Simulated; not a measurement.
A set of 12 reactions (ligand exchange), with CCSD(T)/CBS values in kJ/mol:

```tsv
reaction	ΔE
`O[SiH](O)[SiH2][SiH3]` + `O[SiH2]F` → `O[SiH](O)O[SiH2]F` + `[SiH3][SiH3]`	-141.7
`BN1B[SiH2]1` + `[OH][AlH][OH]` → `B[O][AlH][OH]` + `B1N[SiH2]1`	-52.9
`C[Si](C)(C)[Se][Si](Cl)(Cl)Cl` + `NN` → `C[Si](C)(C)NN` + `Cl[Si](Cl)(Cl)[SeH]`	42.2
`C[O][Ti]([Cl])([O]C)[O]C` + `O[Si](O)(O)O` → `C[O][Ti]([O]C)([O]C)[O][Si](O)(O)O` + HCl	19.4
`B[SiH2][GeH3]` + `C[Si](O)(O)O` → `BO[Si](C)(O)O` + `[SiH3][GeH3]`	-149.5
`CBCCF` + `O[SiH2][SiH3]` → `CBO[SiH2][SiH3]` + `CCF`	-138.7
`[BH2][InH][CH2]F` + `[AlH2][SH]` → `B[S][AlH2]` + `F[CH2][InH2]`	-87.5
`CBCCF` + NH₃ → `CBN` + `CCF`	-136.0
`[SiH3]N[SiH2]O[SiH3]` + HBr → `[SiH3]O[SiH2]Br` + `N[SiH3]`	-26.1
`OB/C=[N]/[GeH3]` + `NB(O)Cl` → `NB(Cl)[O][GeH3]` + `N=CBO`	-32.1
`B[SiH2]C(O)F` + HCl → `B[SiH2]Cl` + `OCF`	-121.6
`C[SiH](O)S` + `N[SiH3]` → `C[SiH](S)N[SiH3]` + H₂O	30.4
```

Computed with an electronic-structure code on PBE0-D4/def2-TZVP structures; ΔE is electronic, products minus reactants. CCSD(T)/CBS adds triple-zeta CCSD(T) − MP2 to the extrapolated MP2 energy (def2 sets, frozen cores). This one scheme is used for every species. Functionals use def2-TZVPP. B3LYP here is the variant with VWN-RPA as its local correlation; programs differ in this. def2 core potentials past Kr. For Br, Ge, In, Se, Ti outer-core shells are correlated without core-valence functions, which leaves a few kJ/mol of doubt a bond. Scalar relativity is left out up to krypton. Each species was taken in one conformer, which may not be the lowest.

Problem. Give the mean, mean absolute and largest difference (level minus CCSD(T)/CBS, kJ/mol) for: PBE-D4, r2SCAN-D4, ωB97M-V, r2SCAN, PBE0, B3LYP, HF/def2-TZVPP, MP2/def2-TZVPP, SCS-MP2/def2-TZVPP, CCSD/def2-TZVPP, CCSD(T)/def2-TZVPP, SCS-MP2/def2-QZVPP, MP2/CBS(def2), CCSD/CBS(def2). (An estimate is asked.)

Solution. The program gave:
```
             level  mean  mean absolute  largest
            PBE-D4   4.9            6.4     29.6
         r2SCAN-D4   0.6            3.6      8.0
           ωB97M-V  -1.1            2.8      5.7
            r2SCAN   0.6            4.9     10.6
              PBE0   2.4            6.9     16.5
             B3LYP  -1.7            6.7    -21.2
     HF/def2-TZVPP  -8.3           12.0    -31.9
    MP2/def2-TZVPP  -0.7            3.2      6.5
SCS-MP2/def2-TZVPP  -2.3            3.8     -9.1
   CCSD/def2-TZVPP  -1.7            3.7     -8.9
CCSD(T)/def2-TZVPP  -0.7            2.5      5.5
SCS-MP2/def2-QZVPP  -2.1            3.5     -9.5
     MP2/CBS(def2)   0.0            4.1      9.5
    CCSD/CBS(def2)  -1.0            1.9     -5.0
```

The largest T1 diagnostic in the set is 0.022, for `C[O][Ti]([Cl])([O]C)[O]C` (customary mark 0.02).

CCSD(T)/CBS is a level of theory with its own doubt, and the functionals carry their triple-zeta basis error, so these figures describe this set and don't rank the functionals.

Wall times of runs on species here (2 to 24 atoms): PBE-D4/def2-TZVPP single point (44 runs), 0.25 to 81 s each on 2 to 11 threads, plus one NVIDIA H100 GPU for 6 of the runs; B97M-V/def2-TZVPP single point (36 runs), 0.55 to 18 s each on 2 to 8 threads, plus one NVIDIA H100 GPU for 2 of the runs; CCSD(T)/def2-TZVPP single point (44 runs), 0.25 s to 18 min each on 2 to 11 threads, plus one NVIDIA H100 GPU for 11 of the runs; PBE0-D4/def2-TZVP vibrational analysis (33 runs), 0.8 s to 4.1 min each on 2 to 4 threads, plus one NVIDIA H100 GPU for one of the runs. They ran on various AMD EPYC, Arm Neoverse and Intel Xeon processors (where recorded). Some hosts and some GPUs were shared, so the times are rough. The program was a development build.
